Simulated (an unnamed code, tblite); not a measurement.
Forces on trans-Cu(MeOH)2(tfac)2 (C₁₂H₁₆CuF₆O₆) at its r2SCAN-D4/def2-SVP geometry. The state is a doublet with charge 0.

The xTB rows come from tblite. Single mean-field runs in def2-TZVP are fitted with def2-universal-jkfit.

GFN1-xTB (tblite), largest force 1.51 eV/Å:

```xyz
41
positions Å, forces eV/Å
C     0.728    2.753    0.970   -0.289    0.290    0.113
C    -2.117   -1.972   -1.746   -0.120   -0.006   -0.393
C     0.529   -1.729    2.497   -0.485    0.331   -0.528
C    -0.030   -2.194    3.816   -0.164   -0.086    0.433
C     1.906   -1.923    2.223    0.029   -0.036   -0.198
C     2.492   -1.562    1.009   -0.457    0.211   -0.253
C     3.997   -1.798    0.817    0.205    0.027    0.025
C    -0.190    1.319   -2.395    0.481   -0.491    0.458
C     0.373    1.785   -3.713    0.196    0.142   -0.399
C    -1.476    1.768   -1.993   -0.039   -0.046    0.175
C    -2.056    1.392   -0.781    0.415   -0.366    0.177
C    -3.454    1.922   -0.436   -0.225    0.050    0.056
Cu    0.143   -0.290    0.010    0.059   -0.131   -0.048
F     4.580   -2.387    1.872    0.019    0.042   -0.114
F     4.611   -0.619    0.620    0.040   -0.194    0.048
F     4.223   -2.562   -0.256    0.092    0.051    0.147
F    -3.948    2.758   -1.361   -0.015   -0.052    0.103
F    -3.427    2.576    0.733   -0.106   -0.016   -0.170
F    -4.314    0.897   -0.314    0.035    0.205   -0.043
O     1.297    1.459    1.056    0.231    0.488   -0.059
O    -1.109   -2.114   -0.762   -0.422   -0.169   -0.093
O    -0.298   -1.185    1.709    0.835   -0.750    0.942
O     1.962   -1.025   -0.004    0.452   -0.642    0.889
O     0.549    0.550   -1.719   -0.828    0.934   -0.852
O    -1.597    0.634    0.118   -0.419    0.780   -0.838
H     2.082    1.415    0.489   -0.027   -0.049    0.082
H     1.372    3.519    1.439   -0.070   -0.237   -0.117
H    -0.229    2.722    1.511    0.194    0.020   -0.073
H     0.518    3.052   -0.074    0.137   -0.119    0.217
H    -1.528   -2.190    0.110    0.063   -0.052   -0.035
H    -2.666   -2.917   -1.909    0.151    0.179    0.137
H    -1.618   -1.700   -2.688   -0.115   -0.051    0.189
H    -2.843   -1.179   -1.492    0.195   -0.191    0.019
H     0.716   -2.698    4.442   -0.205    0.148   -0.187
H    -0.878   -2.872    3.632    0.313    0.196    0.005
H    -0.436   -1.322    4.354    0.179   -0.256   -0.180
H     2.532   -2.386    2.984   -0.160    0.118   -0.196
H    -0.335    2.396   -4.287    0.205   -0.197    0.173
H     0.677    0.907   -4.304   -0.170    0.279    0.214
H     1.290    2.368   -3.525   -0.361   -0.180   -0.007
H    -2.031    2.434   -2.653    0.151   -0.175    0.179
```

GFN2-xTB (tblite), largest force 1.02 eV/Å:

```
C -0.265 0.327 -0.048
C -0.217 0.139 -0.331
C -0.234 0.411 -0.656
C -0.100 -0.109 0.358
C 0.192 -0.048 -0.164
C -0.919 0.157 0.181
C -0.258 0.016 0.116
C 0.197 -0.474 0.584
C 0.123 0.151 -0.333
C -0.193 0.036 0.148
C 0.848 -0.313 -0.279
C 0.199 -0.059 -0.088
Cu 0.001 0.001 -0.048
F 0.172 0.057 -0.202
F 0.143 -0.203 0.033
F 0.209 0.044 0.139
F -0.159 -0.038 0.195
F -0.203 0.019 -0.141
F -0.074 0.240 -0.013
O 0.159 0.349 0.012
O -0.284 -0.172 -0.044
O 0.489 -0.539 0.722
O 0.357 -0.291 0.341
O -0.393 0.626 -0.659
O -0.395 0.392 -0.258
H -0.049 0.067 0.092
H -0.104 -0.317 -0.140
H 0.301 -0.055 -0.123
H 0.128 -0.143 0.323
H 0.001 -0.065 -0.143
H 0.212 0.243 0.167
H -0.097 -0.080 0.329
H 0.260 -0.284 -0.049
H -0.244 0.197 -0.276
H 0.334 0.233 0.053
H 0.183 -0.309 -0.207
H -0.262 0.181 -0.280
H 0.237 -0.249 0.255
H -0.153 0.339 0.244
H -0.382 -0.215 -0.058
H 0.239 -0.262 0.249
```

PBE-D4/def2-TZVP (unnamed code), largest force 0.70 eV/Å:

```
C -0.209 0.541 -0.023
C -0.409 0.023 -0.419
C 0.429 -0.191 0.161
C -0.094 -0.008 0.091
C -0.045 -0.008 0.005
C -0.117 -0.147 0.421
C -0.409 0.034 0.114
C -0.394 0.267 -0.094
C 0.118 0.003 -0.100
C 0.035 -0.008 -0.021
C 0.119 0.134 -0.402
C 0.375 -0.131 -0.131
Cu -0.002 0.037 -0.051
F 0.299 -0.286 0.493
F 0.350 0.594 -0.089
F 0.136 -0.412 -0.552
F -0.257 0.412 -0.435
F -0.012 0.359 0.593
F -0.454 -0.487 0.057
O 0.114 -0.125 0.297
O 0.258 -0.250 -0.022
O -0.351 0.130 -0.059
O -0.060 0.081 -0.373
O 0.340 -0.235 -0.005
O 0.016 -0.136 0.333
H 0.193 0.015 -0.105
H -0.023 -0.046 -0.024
H 0.074 -0.012 -0.013
H 0.025 -0.026 0.069
H -0.096 -0.054 0.204
H 0.031 0.041 0.019
H -0.015 -0.017 0.080
H 0.068 -0.075 -0.027
H -0.028 0.025 -0.041
H 0.046 0.007 0.022
H 0.030 -0.041 -0.002
H -0.076 0.044 -0.064
H 0.037 -0.039 0.041
H -0.039 0.069 0.020
H -0.072 -0.019 -0.024
H 0.070 -0.064 0.056
```

Wall times with 41 atoms in the input: PBE-D4/def2-TZVP single point in the unnamed code, 15 s on one NVIDIA H100 GPU, with 2 threads of AMD EPYC 7R13. Each time covers all that its run computed. The hosts and some GPUs were shared, and the unnamed code was a development build.
